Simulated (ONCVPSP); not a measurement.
## What one change does to a pseudopotential (plutonium, ONCV)

Pu, optimised norm-conserving Vanderbilt (ONCV), made with ONCVPSP 4.0.1 (PBE, scalar-relativistic). Core [Xe] 4f14 5d10, reference 5f5 6s2 6p6 6d1 7s2. Waves: 6s+7s: rc 2.50 bohr, ncon 5, nbas 8, qcut 4.8 1/bohr, 2 projectors; 6p: rc 2.95 bohr, ncon 5, nbas 9, qcut 5 1/bohr, 1 projector; 6d: rc 3.95 bohr, ncon 5, nbas 10, qcut 3.1 1/bohr, 2 projectors, debl 2.8 Ha; 5f: rc 1.85 bohr, ncon 4, nbas 9, qcut 10.4 1/bohr, 2 projectors, debl 2.8 Ha. Local part: polynomial inside 1.35 bohr (lpopt 2, dvloc0 -1 Ha). Core correction: polynomial model core, fcfact 0.6.

Change: d: qcut 3.7.

Cutoffs: the cutoffs (Ha) at which the residual kinetic energy of the hardest occupied pseudo-wave falls to 1 and 0.1 mHa per electron; they do not see the model core or the augmentation charge, which bear on the density cutoff. Errors are all-electron minus pseudo energies relative to the spin-unpolarised reference configuration.

Question: Predict the effect on cutoff, ghosts and configuration errors.

Answer: The potential gets neither clearly harder nor softer (39 Ha and 44 Ha → 39 Ha and 44 Ha); the f channel sets the loose cutoff, while the largest relative change is in d, which becomes harder; of the 4 tests that both files solve, the error grows in 0 and shrinks in 3 by more than 15 % and 0.3 meV (median size 23.0 → 3.8 meV); neither file shows a bound ghost.

| quantity | base | changed |
| --- | --- | --- |
| cutoff, loose | 39 Ha | 39 Ha |
| cutoff, tight | 44 Ha | 44 Ha |
| loose cutoff by channel | s 9.4 Ha, p 5.2 Ha, d 4.0 Ha, f 39 Ha | s 9.4 Ha, p 5.2 Ha, d 4.7 Ha, f 39 Ha |
| bound ghosts | none | none |
| GHOST(+) flags under 300 eV | d at 57.5 eV, s at 60.6 eV | s at 60.6 eV, d at 237.7 eV |
| error for 5f6 6s2 6p6 6d0 7s2, meV [ΔE -1.83 eV] | -30 | -2.9 |
| error for 5f6 6s2 6p6 6d0 7s1, meV [ΔE 4.50 eV] | -21 | +4.8 |
| error for 5f6 6s2 6p6 6d0 7s0, meV [ΔE 16.22 eV] | -11 | +11 |
| error for 5f6 6s2 6p6 6d0 7s1.5, meV [ΔE 0.70 eV] | -25 | +1.6 |
| s: phases at 2.54 bohr within 0.05 rad from the reference energy up to (Ha; the scan ends near 5) | 2.1 | 2.1 |
| p: phases at 2.99 bohr within 0.05 rad from the reference energy up to (Ha; the scan ends near 5) | -0.2 | -0.2 |
| d: phases at 4.00 bohr within 0.05 rad from the reference energy up to (Ha; the scan ends near 5) | 0.4 | 0.5 |
| f: phases at 1.87 bohr within 0.05 rad from the reference energy up to (Ha; the scan ends near 5) | to the end of the scan | to the end of the scan |
| rms error of d²Exc/dni dnj with the model core, mHa | 1.27 | 1.27 |

The phases are scanned on a grid, which can step over a narrow ghost, so a range of agreement may be shorter than given.

Of two timed runs behind this, the shorter took 7 s of wall time and the longer 7.5 s, on one thread (processor not recorded).
